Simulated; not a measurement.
## Molecular dynamics of H$_{4}$O$_{3}$Si

Input:

```yaml
crystal:
  periodic: [false, false, false]
  atoms:
    - { symbol: Si, position_ang: [-0.422278, -0.099431, 0.300729] }
    - { symbol: H, position_ang: [0.712378, 0.036001, 1.459661] }
    - { symbol: O, position_ang: [1.441005, 0.093397, 0.390964] }
    - { symbol: H, position_ang: [1.87273, -0.763452, 0.229172] }
    - { symbol: O, position_ang: [-0.919236, 0.998109, -0.838999] }
    - { symbol: H, position_ang: [-0.961831, 1.906603, -0.524913] }
    - { symbol: O, position_ang: [-0.527468, -1.564157, -0.49068] }
    - { symbol: H, position_ang: [-0.965599, -2.255573, 0.013366] }
basis:
  gaussian: { orbitals: def2-SVP }
hamiltonian:
  xc: pbe0
  dispersion: d4
md:
  timestep: 0.5
  n_steps: 200
  ensemble: nve
  temperature: 300.0
  initial_velocities: maxwell_boltzmann
  seed: 10307
```

Run as:

```bash
$ dft run input.yaml --threads 1 --pin off --max-ram 2048MiB --backend cpu --events-out ev --progress --plain --runs-dir out
```

It starts at the highest image of a converged band. Of that band: The profile has 2 maxima (images 1, 5) with wells between them (image 2): this band takes more than one step, which may be the mechanism or a detour left from its start path. Neighbouring images differ by up to 3.3 eV, so the band resolves the path poorly. A vibrational analysis at the climbing image gives one clearly imaginary mode, 1457i cm⁻¹: a first-order saddle point.

Output, in part (step lines, the closing report, with atoms numbered from 0):

```
md step     0: t =     0.00 fs  T =   300.0 K  F+E_penalty+E_count = -14067.06554807 eV  E_kin = 0.232668 eV  conserved = -14066.83288007 eV  (25 SCF iters)
md step     1: t =     0.50 fs  T =   295.1 K  F+E_penalty+E_count = -14067.06162701 eV  E_kin = 0.228867 eV  conserved = -14066.83275979 eV  (26 SCF iters)
md step     2: t =     1.00 fs  T =   282.6 K  F+E_penalty+E_count = -14067.05167079 eV  E_kin = 0.219195 eV  conserved = -14066.83247583 eV  (25 SCF iters)
md step     3: t =     1.50 fs  T =   268.0 K  F+E_penalty+E_count = -14067.04005359 eV  E_kin = 0.207879 eV  conserved = -14066.83217451 eV  (25 SCF iters)
md step     4: t =     2.00 fs  T =   257.1 K  F+E_penalty+E_count = -14067.03143044 eV  E_kin = 0.199423 eV  conserved = -14066.83200742 eV  (25 SCF iters)
md step     5: t =     2.50 fs  T =   253.2 K  F+E_penalty+E_count = -14067.02839684 eV  E_kin = 0.196347 eV  conserved = -14066.83205010 eV  (26 SCF iters)
md step     6: t =     3.00 fs  T =   255.4 K  F+E_penalty+E_count = -14067.03031694 eV  E_kin = 0.198054 eV  conserved = -14066.83226338 eV  (26 SCF iters)
md step     7: t =     3.50 fs  T =   259.7 K  F+E_penalty+E_count = -14067.03390848 eV  E_kin = 0.201384 eV  conserved = -14066.83252398 eV  (26 SCF iters)
[... lines left out ...]
Total energy: -14067.98306325 eV, -516.9888419532 hartree
Atom 0 at    -0.264524    -0.131940     0.322886 Å, force     0.012340     1.820190    -1.475414 eV/Å
Atom 1 at     0.134814     0.668911     1.833504 Å, force    -2.344097    -1.754261    -1.055977 eV/Å
Atom 2 at     1.350544     0.098466     0.240193 Å, force     1.681459    -0.626007    -1.302991 eV/Å
Atom 3 at     1.854298    -0.433998     0.865061 Å, force    -0.022196     0.187062    -0.049456 eV/Å
Atom 4 at    -0.881490     1.101958    -0.745959 Å, force     1.576813    -1.528546     1.751125 eV/Å
Atom 5 at    -1.815230     1.145437    -0.883700 Å, force    -0.946888    -0.116051    -0.110847 eV/Å
Atom 6 at    -0.709780    -1.648321    -0.435315 Å, force     0.438186     1.268595     1.145321 eV/Å
Atom 7 at    -0.181207    -1.943924    -1.217390 Å, force    -0.395618     0.749020     1.098238 eV/Å
Dipole moment:    -0.092573    -0.350741     0.122886 e Å
```

The steps, from the saved trajectory:

```json
{"time (fs)": "0", "T (K)": "300", "potential energy less start (eV)": "0.000", "conserved less start (meV/atom)": "0.00"}
{"time (fs)": "3", "T (K)": "255", "potential energy less start (eV)": "0.035", "conserved less start (meV/atom)": "0.08"}
{"time (fs)": "6", "T (K)": "223", "potential energy less start (eV)": "0.060", "conserved less start (meV/atom)": "0.12"}
{"time (fs)": "9", "T (K)": "307", "potential energy less start (eV)": "-0.005", "conserved less start (meV/atom)": "0.07"}
{"time (fs)": "12", "T (K)": "654", "potential energy less start (eV)": "-0.273", "conserved less start (meV/atom)": "0.16"}
{"time (fs)": "15", "T (K)": "1720", "potential energy less start (eV)": "-1.100", "conserved less start (meV/atom)": "0.19"}
{"time (fs)": "18", "T (K)": "3341", "potential energy less start (eV)": "-2.361", "conserved less start (meV/atom)": "-0.32"}
{"time (fs)": "21", "T (K)": "3777", "potential energy less start (eV)": "-2.700", "conserved less start (meV/atom)": "-0.42"}
{"time (fs)": "24", "T (K)": "2765", "potential energy less start (eV)": "-1.912", "conserved less start (meV/atom)": "-0.07"}
{"time (fs)": "27", "T (K)": "1614", "potential energy less start (eV)": "-1.019", "conserved less start (meV/atom)": "0.11"}
{"time (fs)": "30", "T (K)": "1172", "potential energy less start (eV)": "-0.676", "conserved less start (meV/atom)": "0.01"}
{"time (fs)": "33", "T (K)": "1258", "potential energy less start (eV)": "-0.745", "conserved less start (meV/atom)": "-0.28"}
{"time (fs)": "36", "T (K)": "1100", "potential energy less start (eV)": "-0.616", "conserved less start (meV/atom)": "0.51"}
{"time (fs)": "39", "T (K)": "2737", "potential energy less start (eV)": "-1.896", "conserved less start (meV/atom)": "-0.77"}
{"time (fs)": "42", "T (K)": "2592", "potential energy less start (eV)": "-1.779", "conserved less start (meV/atom)": "-0.22"}
{"time (fs)": "45", "T (K)": "1756", "potential energy less start (eV)": "-1.128", "conserved less start (meV/atom)": "0.12"}
{"time (fs)": "48", "T (K)": "1746", "potential energy less start (eV)": "-1.120", "conserved less start (meV/atom)": "0.13"}
{"time (fs)": "51", "T (K)": "2698", "potential energy less start (eV)": "-1.861", "conserved less start (meV/atom)": "-0.11"}
{"time (fs)": "54", "T (K)": "3306", "potential energy less start (eV)": "-2.340", "conserved less start (meV/atom)": "-1.02"}
{"time (fs)": "57", "T (K)": "1556", "potential energy less start (eV)": "-0.969", "conserved less start (meV/atom)": "0.66"}
{"time (fs)": "60", "T (K)": "1860", "potential energy less start (eV)": "-1.213", "conserved less start (meV/atom)": "-0.39"}
{"time (fs)": "63", "T (K)": "1400", "potential energy less start (eV)": "-0.853", "conserved less start (meV/atom)": "0.02"}
{"time (fs)": "66", "T (K)": "1425", "potential energy less start (eV)": "-0.871", "conserved less start (meV/atom)": "0.15"}
{"time (fs)": "69", "T (K)": "2307", "potential energy less start (eV)": "-1.556", "conserved less start (meV/atom)": "0.05"}
{"time (fs)": "72", "T (K)": "3552", "potential energy less start (eV)": "-2.526", "conserved less start (meV/atom)": "-0.40"}
{"time (fs)": "75", "T (K)": "3370", "potential energy less start (eV)": "-2.383", "conserved less start (meV/atom)": "-0.27"}
{"time (fs)": "78", "T (K)": "2142", "potential energy less start (eV)": "-1.428", "conserved less start (meV/atom)": "-0.02"}
{"time (fs)": "81", "T (K)": "1175", "potential energy less start (eV)": "-0.678", "conserved less start (meV/atom)": "0.07"}
{"time (fs)": "84", "T (K)": "967", "potential energy less start (eV)": "-0.516", "conserved less start (meV/atom)": "0.08"}
{"time (fs)": "87", "T (K)": "1670", "potential energy less start (eV)": "-1.062", "conserved less start (meV/atom)": "0.13"}
{"time (fs)": "90", "T (K)": "3068", "potential energy less start (eV)": "-2.148", "conserved less start (meV/atom)": "-0.18"}
{"time (fs)": "93", "T (K)": "3895", "potential energy less start (eV)": "-2.791", "conserved less start (meV/atom)": "-0.34"}
{"time (fs)": "96", "T (K)": "3285", "potential energy less start (eV)": "-2.317", "conserved less start (meV/atom)": "-0.17"}
{"time (fs)": "99", "T (K)": "1900", "potential energy less start (eV)": "-1.240", "conserved less start (meV/atom)": "0.08"}
```

The run went to its last step. The conserved energy stayed within 1.1 meV per atom of its start (net change 0.14 meV per atom), so the integration is sound. The kinetic energy rose, since the run started high on the potential surface and went downhill. A run of 0.1 ps of so small a system gives no equilibrium averages. The orbitals stay closed-shell, which can raise the energy where a bond breaks towards radicals; this wasn't checked here.

Between its relaxed ends the band would form H2–O3 and break Si1–H2, Si1–O3. These pairs go: H2–O3 1.29 → 2.08 Å, Si1–H2 1.63 → 1.76 Å, Si1–O3 1.88 → 1.63 Å. In the last frame they stand as before the step (other bonds may differ from the relaxed reactants and products). These pairs come and go: their bonding changes 8 times, last at 88 of 100 fs, so the outcome isn't settled. It ends as one piece, H4O3Si. Pairs count as bonded within 1.25 times the sum of covalent radii (0.12 Å more for H–H).

Last frame:

```xyz
8
Properties=species:S:1:pos:R:3
Si -0.265 -0.132 0.323
H 0.135 0.669 1.833
O 1.351 0.099 0.240
H 1.854 -0.434 0.865
O -0.881 1.102 -0.746
H -1.815 1.145 -0.884
O -0.710 -1.648 -0.435
H -0.181 -1.944 -1.217
```

The run took 6.7 min on 1 thread of Arm Neoverse V2, with other jobs on the host, peak memory 0.15 GiB.
